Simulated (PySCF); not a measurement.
Several orderings of computed values.

Each SMILES stands for a single optimised conformer of the isolated species, non-relativistic unless stated. Electronic properties by PySCF.

Dipoles, sizes and rotational constants follow the conformer. The torsions of the flexible species, by atom-mapped SMILES:
- `[CH2:1]=[CH:2][CH2:3][c:4]1[cH:5][cH:6][cH:7][cH:8][cH:9]1`: C1–C2–C3–C4 -117°, C2–C3–C4–C5 81°
- `[CH3:1][CH2:2][CH:3]1[CH2:4][CH2:5]1`: C1–C2–C3–C4 -84°
- `[CH3:1][S:2][SiH2:3][PH:4][SiH2:5][S:6][SiH3:7]`: C1–S2–Si3–P4 -43°, S2–Si3–P4–Si5 -57°, Si3–P4–Si5–S6 -141°, P4–Si5–S6–Si7 -170°
- `[CH2:1]=[C:2]([CH3:3])[C@@:4]1([Cl:5])[C@@H:6]2[C@@H:7]([Cl:8])[C@H:9]12`: C1–C2–C4–Cl5 -105°
- `[CH2:1]=[N:2][c:3]1[cH:4][cH:5][cH:6][c:7]([CH3:8])[cH:9]1`: C1–N2–C3–C4 -47°
- `[CH3:1][O:2][CH2:3][C:4]([S-:5])[O:6][CH2:7][F:8]`: C1–O2–C3–C4 -62°, O2–C3–C4–S5 89°, C3–C4–O6–C7 173°, C4–O6–C7–F8 169°

The conformers of `C=CCO[C@H](C)C(=O)OC`, `C=CCOC(=O)[C@@H](C)OC` and `C#CCP(CO)C(=O)OC` aren't listed.

Question: Rank by HOMO–LUMO gap, lowest first (PBE0/pcSseg-1 at GFN2-xTB geometries).
A. `C=Nc1cccc(C)c1`
B. `CS[SiH2]P[SiH2]S[SiH3]`
C. `C=CCc1ccccc1`
D. `CCC1CC1`
E. `C=C([C@@]1([C@H]2[C@@H]([C@H]21)Cl)Cl)C`
F. `C=CCO[C@H](C)C(=O)OC`

Answer: A (5.48 eV), B (6.28 eV), C (6.74 eV), E (7.33 eV), F (7.51 eV), D (9.63 eV).

Question: Rank by dipole moment, lowest first (PBE0/pcSseg-1 at GFN2-xTB geometries).
A. `CCC1CC1`
B. `CS[SiH2]P[SiH2]S[SiH3]`
C. `C=C(C)[C@@]1(Cl)[C@@H]2[C@@H](Cl)[C@@H]21`
D. `C=Nc1cccc(C)c1`

Answer: A (0.11 D), B (0.83 D), D (1.22 D), C (2.48 D).

Q: By how much do the two ends of that ranking differ?

A: By 2.37 D, between `C=C(C)[C@@]1(Cl)[C@@H]2[C@@H](Cl)[C@@H]21` and `CCC1CC1`.

Question: Rank by HOMO energy, lowest first (PBE0/pcSseg-1 at GFN2-xTB geometries).
A. `C=C(C)[C@@]1(Cl)[C@@H]2[C@@H](Cl)[C@@H]21`
B. `C=CCOC(=O)[C@@H](C)OC`
C. `C=NC1=CC=CC(C)=C1`
D. `C#CCP(CO)C(=O)OC`

Answer: A (-7.78 eV), B (-7.37 eV), D (-7.14 eV), C (-6.52 eV).

Question: Rank by smallest rotational constant, lowest first (GFN2-xTB).
A. `C1=CN=NC=N1`
B. `C=C(C)[C@@]1(Cl)[C@@H]2[C@@H](Cl)[C@@H]21`
C. `COC[C]([S-])OCF` [radical]
D. `C=CCc1ccccc1`
E. `CCC1CC1`
F. `CS[SiH2]P[SiH2]S[SiH3]`
G. `C#Cc1[n-]ccc1C`

Answer: F (0.324 GHz), B (0.598 GHz), C (0.827 GHz), D (0.890 GHz), G (1.289 GHz), E (2.839 GHz), A (3.244 GHz).

Timing: 11 timed runs behind this (inputs of 9 to 22 atoms) needed 10 s to 3.3 min of wall time each (median 46 s), on one thread of various AMD EPYC, Arm Neoverse and Intel Xeon processors (where recorded). Some hosts were shared with other jobs, which can slow a run.
